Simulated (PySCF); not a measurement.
Match the calculated data to a structure.

All candidates are C4H7B.

* UV, first state: lowest singlet excitation: 4.57 eV (272 nm, f = 0.458) [TDDFT PBE0/def2-SVPD]
* Rotational structure: rotational constants A, B, C: 16.401, 2.788, 2.383 GHz [PBE0-D3(BJ)/def2-SVP]
* Triplet: lowest triplet excitation (Tamm–Dancoff): 2.56 eV [TDA PBE0/def2-SVPD]
* Couplings: largest of the computed one-bond spin–spin couplings (means over like bonds): 13C–1H +171.6, 13C–1H +166.3, 13C–1H +166.2, 13C–1H +155.6, 13C–1H +150.3, 11B–1H +134.1 (×2), 13C–13C +74.7, 13C–11B +67.4 Hz [B3LYP/pcJ-1, spin–dipole term left out for some pairs]
* Valence photoelectron: vertical ionisation energy: 9.22 eV [ΔSCF PBE0/def2-SVPD]
* Dipole: 1.95 D [PBE0/def2-SVPD]

Electronic properties: PySCF, gas phase, density fitting. Levels stand in brackets. One conformer (not necessarily the lowest) at the PBE0-D3(BJ)/def2-SVP geometry, without solvent, vibrations or thermal averaging.

Task: Which candidate is it?
A. `CBC#CC`
B. `B[C@H]1[C@H]2C[C@@H]12`
C. `B/C=C\C=C`

Result: C. It is `B/C=C\C=C`. Numbering: `[BH2:1]/[CH:2]=[CH:3]\[CH:4]=[CH2:5]`. The couplings run between: +171.6 Hz, terminal =CH2 carbon [C5] and its hydrogen; +166.3 Hz, alkene CH carbon [C4] and its hydrogen; +166.2 Hz, terminal =CH2 carbon [C5] and its hydrogen; +155.6 Hz, alkene CH carbon [C3] and its hydrogen; +150.3 Hz, alkene CH carbon [C2] and its hydrogen; +134.1 Hz, three-coordinate boron [B1] and its hydrogen (with 1 like pair); +74.7 Hz, alkene CH carbon [C4] and terminal =CH2 carbon [C5]; +67.4 Hz, alkene CH carbon [C2] and three-coordinate boron [B1]. S1 is mainly HOMO→LUMO (weight 0.95); the largest Löwdin shares of the orbital it empties are 0.26 on an alkene CH carbon, 0.24 on the terminal =CH2 carbon, 0.18 on an alkene CH carbon and 0.16 on an alkene CH carbon, of the orbital it fills 0.27 on the three-coordinate boron, 0.20 on an alkene CH carbon, 0.17 on an alkene CH carbon and 0.15 on the terminal =CH2 carbon. The optimised geometry has point group Cs and is an asymmetric top.

The others, at the same levels:
- `CBC#CC` fails: its computed lowest singlet excitation is 3.98 eV (311 nm, f = 0.000) (against 4.57 eV), vertical ionisation energy is 9.39 eV (against 9.22 eV) and lowest triplet excitation (Tamm–Dancoff) is 3.65 eV (against 2.56 eV).
- `B[C@H]1[C@H]2C[C@@H]12` fails: its computed lowest triplet excitation (Tamm–Dancoff) is 3.99 eV (against 2.56 eV), rotational constant A is 10.839 GHz (against 16.401 GHz) and smallest rotational constant is 4.304 GHz (against 2.383 GHz).

Each candidate is one conformer, not necessarily the lowest. The conformers computed, where there is a choice (atom-mapped SMILES and torsion angles):
- `[BH2:1]/[CH:2]=[CH:3]\[CH:4]=[CH2:5]`: C2–C3–C4–C5 180°

Wall time of the runs with 12 atoms in the input: B3LYP/pcJ-1 indirect spin-spin coupling, 20 s; PBE0-D3(BJ)/def2-SVP geometry optimisation (2 runs), 19 to 27 s each; TDDFT PBE0/def2-SVPD (3 runs), 34 to 79 s each. They ran on one thread of Arm Neoverse N1 (where recorded). Each time covers all that its run computed. Some hosts were shared with other jobs.
